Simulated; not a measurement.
Frontier orbitals of C4HF5 (`F/C=C(/F)C(F)=C(F)F`).

Cartesian coordinates in Å:
```
F 0.3746 -0.1956 2.0391
C 1.2255 0.1760 1.0904
C 0.8171 0.4436 -0.1435
F 1.7280 0.8698 -1.0309
C -0.5287 0.3379 -0.6658
F -0.9719 1.3820 -1.3765
C -1.3377 -0.7033 -0.4997
F -1.0040 -1.7977 0.1272
F -2.5629 -0.7466 -0.9443
H 2.2599 0.2340 1.4041
```

The species carries charge 0 and has multiplicity 1. The geometry is a stationary point of PBE0-D4/def2-TZVP. It is one conformer, not always the lowest. Basis def2-TZVPP.

Orbital energies of one run (eV). Highest occupied ones, from the top: -7.49, -8.87, -11.40, -12.46, -12.97, -13.44, -13.77, -13.95, -14.10, -14.22, -14.72, -15.03, -15.97, -16.26. Empty: -0.97, 0.51, 2.16, 2.49, 2.96, 3.07.

Problem. Which functional gave them?
A. ωB97M-V
B. revPBE
C. r2SCAN0
D. LDA (SPW92)

Solution. C. HOMO energies: r2SCAN0 -7.49, revPBE -5.93, ωB97M-V -9.52, LDA (SPW92) -6.29 eV.

Wall-clock times of runs on this molecule (10 atoms): PBE0-D4/def2-TZVPP single point, 4.8 s; PBE0-D4/def2-TZVP vibrational analysis, 4.8 min. They ran on 4 threads of Arm Neoverse V1. The hosts were shared, so the times are rough. The program was a development build.
